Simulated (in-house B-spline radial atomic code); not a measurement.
Ionising Rf⁹⁶⁺ with different functionals

Computed with a radial B-spline atomic code at the basis-set limit: scalar-relativistic (spin-free X2C) Hamiltonian, Fermi nucleus of rms radius 5.95324 fm, spin-polarised at highest spin, spherical fractional occupations for the functionals. The ionisation energy is the difference of two self-consistent energies, [He] 2s2 2p4 → [He] 2s2 2p3, without Breit or QED terms; ε is the level of the shell that loses the electron (its least bound occupied spin orbital). There is no spin-orbit coupling in this Hamiltonian.

Hybrids are left out here: with spherical fractional occupations of an open shell their exact exchange keeps a self-interaction that integer-occupation calculations don't have.

```tsv
method	rung	ΔSCF (eV)	-ε(2p) (eV)
PW91	GGA	36100.9	35851.6
BLYP	GGA	36100.2	35850.9
AM05	GGA	36082.3	35834.9
PBEsol	GGA	36090.2	35841.8
```

**Question.** How do they compare with the NIST value?

**Answer.** NIST lists 34100 eV ± 400 (tabulated theory, ground level to ground level). Errors run from +1982.3 to +2000.9 eV. The correlated functionals all miss on the same side by more than they spread, so the cause is common to them (spin-orbit coupling, Breit-QED terms, multiplet and fine-structure energies, or a listed next ion that isn't the cheapest removal here) and closeness doesn't rank the functionals.

Run times: 4 timed runs behind this took 0.07 to 0.22 s of wall time each, on one thread (processor not recorded).
